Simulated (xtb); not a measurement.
xtb input (GFN2-xTB):

```bash
xtb mol.xyz --gfn 2 --sp --chrg 0 --uhf 1
```
mol.xyz:
```
5

B     -0.44724455    -0.28636608    -0.00923823
O     -0.62355583     1.04373518     0.11723837
O      0.69042876    -1.00091713    -0.11585705
H      0.17630645     1.59392170     0.13719066
H      1.52493286    -0.50463571    -0.10205006
```

Output:

```
-----------------------------------------------------------
     |                   =====================                   |
     |                           x T B                           |
     |                   =====================                   |
     |                         S. Grimme                         |
     |          Mulliken Center for Theoretical Chemistry        |
     |                    University of Bonn                     |
      -----------------------------------------------------------

   xtb is free software: you can redistribute it and/or modify it under
   the terms of the GNU Lesser General Public License as published by
   the Free Software Foundation, either version 3 of the License, or
   (at your option) any later version.

   xtb is distributed in the hope that it will be useful,
   but WITHOUT ANY WARRANTY; without even the implied warranty of
   MERCHANTABILITY or FITNESS FOR A PARTICULAR PURPOSE.  See the
   GNU Lesser General Public License for more details.

   Cite this work as:
   * C. Bannwarth, E. Caldeweyher, S. Ehlert, A. Hansen, P. Pracht,
     J. Seibert, S. Spicher, S. Grimme, WIREs Comput. Mol. Sci., 2020, 11,
     e01493. DOI: 10.1002/wcms.1493

   for GFN2-xTB:
   * C. Bannwarth, S. Ehlert and S. Grimme., J. Chem. Theory Comput., 2019,
     15, 1652-1671. DOI: 10.1021/acs.jctc.8b01176
   for GFN1-xTB:
   * S. Grimme, C. Bannwarth, P. Shushkov, J. Chem. Theory Comput., 2017,
     13, 1989-2009. DOI: 10.1021/acs.jctc.7b00118
   for GFN0-xTB:
   * P. Pracht, E. Caldeweyher, S. Ehlert, S. Grimme, ChemRxiv, 2019, preprint.
     DOI: 10.26434/chemrxiv.8326202.v1
   for GFN-FF:
   * S. Spicher and S. Grimme, Angew. Chem. Int. Ed., 2020, 59, 15665-15673.
     DOI: 10.1002/anie.202004239

   for ALPB and GBSA implicit solvation:
   * S. Ehlert, M. Stahn, S. Spicher, S. Grimme, J. Chem. Theory Comput.,
     2021, 17, 4250-4261. DOI: 10.1021/acs.jctc.1c00471

   for ddCOSMO and CPCM-X implicit solvation:
   * M. Stahn, S. Ehlert, S. Grimme, J. Phys. Chem. A,
     2023, XX, XXXX-XXXX. DOI: 10.1021/acs.jpca.3c04382

   for DFT-D4:
   * E. Caldeweyher, C. Bannwarth and S. Grimme, J. Chem. Phys., 2017,
     147, 034112. DOI: 10.1063/1.4993215
   * E. Caldeweyher, S. Ehlert, A. Hansen, H. Neugebauer, S. Spicher,
     C. Bannwarth and S. Grimme, J. Chem. Phys., 2019, 150, 154122.
     DOI: 10.1063/1.5090222
   * E. Caldeweyher, J.-M. Mewes, S. Ehlert and S. Grimme, Phys. Chem. Chem. Phys.
     2020, 22, 8499-8512. DOI: 10.1039/D0CP00502A

   for sTDA-xTB:
   * S. Grimme and C. Bannwarth, J. Chem. Phys., 2016, 145, 054103.
     DOI: 10.1063/1.4959605

   in the mass-spec context:
   * V. Asgeirsson, C. Bauer and S. Grimme, Chem. Sci., 2017, 8, 4879.
[...]
         7        2.0000           -0.4629440             -12.5973
         8        2.0000           -0.4569302             -12.4337
         9        1.0000           -0.2830848              -7.7031 (HOMO)
        10                         -0.1461013              -3.9756 (LUMO)
        11                          0.1175959               3.1999
        12                          0.1234220               3.3585
        13                          0.3421593               9.3106
        14                          0.6014029              16.3650
      -------------------------------------------------------------
                  HL-Gap            0.1369836 Eh            3.7275 eV
             Fermi-level           -0.2923003 Eh           -7.9539 eV

 SCC (total)                   0 d,  0 h,  0 min,  0.002 sec
 SCC setup                      ...        0 min,  0.000 sec (  4.566%)
 Dispersion                     ...        0 min,  0.000 sec (  1.819%)
 classical contributions        ...        0 min,  0.000 sec (  2.135%)
 integral evaluation            ...        0 min,  0.000 sec ( 10.156%)
 iterations                     ...        0 min,  0.001 sec ( 58.640%)
 molecular gradient             ...        0 min,  0.000 sec ( 16.976%)
 printout                       ...        0 min,  0.000 sec (  5.279%)

         :::::::::::::::::::::::::::::::::::::::::::::::::::::
         ::                     SUMMARY                     ::
         :::::::::::::::::::::::::::::::::::::::::::::::::::::
         :: total energy             -10.368490164337 Eh    ::
         :: gradient norm              0.019999689652 Eh/a0 ::
         :: HOMO-LUMO gap              3.727512964269 eV    ::
         ::.................................................::
         :: SCC energy               -10.428156489563 Eh    ::
         :: -> isotropic ES            0.067992721971 Eh    ::
         :: -> anisotropic ES          0.002633583641 Eh    ::
         :: -> anisotropic XC         -0.001398669607 Eh    ::
         :: -> dispersion             -0.001181196572 Eh    ::
         :: repulsion energy           0.059666325225 Eh    ::
         :: add. restraining           0.000000000000 Eh    ::
         :: total charge              -0.000000000000 e     ::
         :::::::::::::::::::::::::::::::::::::::::::::::::::::

           -------------------------------------------------
          |                Property Printout                |
           -------------------------------------------------

    * Orbital Energies and Occupations

         #    Occupation            Energy/Eh            Energy/eV
      -------------------------------------------------------------
         1        2.0000           -0.6862900             -18.6749
         2        2.0000           -0.6846063             -18.6291
         3        2.0000           -0.5857102             -15.9380
         4        2.0000           -0.5787118             -15.7475
         5        2.0000           -0.5280901             -14.3701
         6        2.0000           -0.5041035             -13.7174
         7        2.0000           -0.4629440             -12.5973
         8        2.0000           -0.4569302             -12.4337
         9        1.0000           -0.2830848              -7.7031 (HOMO)
        10                         -0.1461013              -3.9756 (LUMO)
        11                          0.1175959               3.1999
        12                          0.1234220               3.3585
        13                          0.3421593               9.3106
        14                          0.6014029              16.3650
      -------------------------------------------------------------
                  HL-Gap            0.1369836 Eh            3.7275 eV
Note: The following floating-point exceptions are signalling: IEEE_DENORMAL
normal termination of xtb
             Fermi-level           -0.2923003 Eh           -7.9539 eV

     #   Z          covCN         q      C6AA      α(0)
     1   5 B        1.576     0.371    35.043    12.475
     2   8 O        1.592    -0.468    22.257     6.367
     3   8 O        1.592    -0.468    22.257     6.367
     4   1 H        0.804     0.282     0.776     1.384
     5   1 H        0.804     0.282     0.776     1.384

 Mol. C6AA /au·bohr⁶  :        284.257604
 Mol. C8AA /au·bohr⁸  :       7138.377844
 Mol. α(0) /au        :         27.976390

Wiberg/Mayer (AO) data.
largest (>0.10) Wiberg bond orders for each atom

 ---------------------------------------------------------------------------
     #   Z sym  total        # sym  WBO       # sym  WBO       # sym  WBO
 ---------------------------------------------------------------------------
     1   5 B    2.553 --     3 O    1.229     2 O    1.229
     2   8 O    2.161 --     1 B    1.229     4 H    0.863
     3   8 O    2.161 --     1 B    1.229     5 H    0.863
     4   1 H    0.918 --     2 O    0.863
     5   1 H    0.918 --     3 O    0.863
 ---------------------------------------------------------------------------

Topologies differ in total number of bonds
Writing topology from bond orders to xtbtopo.mol

molecular dipole:
                 x           y           z       tot (Debye)
 q only:        0.535       0.343       0.011
   full:        1.040       0.666       0.021       3.138
molecular quadrupole (traceless):
                xx          xy          yy          xz          yz          zz
 q only:        1.487       2.881      -1.158       0.193      -0.184      -0.330
  q+dip:        1.491       3.387      -1.615       0.256      -0.286       0.124
   full:        1.447       3.716      -1.960       0.302      -0.365       0.513

           -------------------------------------------------
          | TOTAL ENERGY              -10.368490164337 Eh   |
          | GRADIENT NORM               0.019999689652 Eh/α |
          | HOMO-LUMO GAP               3.727512964269 eV   |
           -------------------------------------------------

------------------------------------------------------------------------
------------------------------------------------------------------------
 total:
 SCF:
```
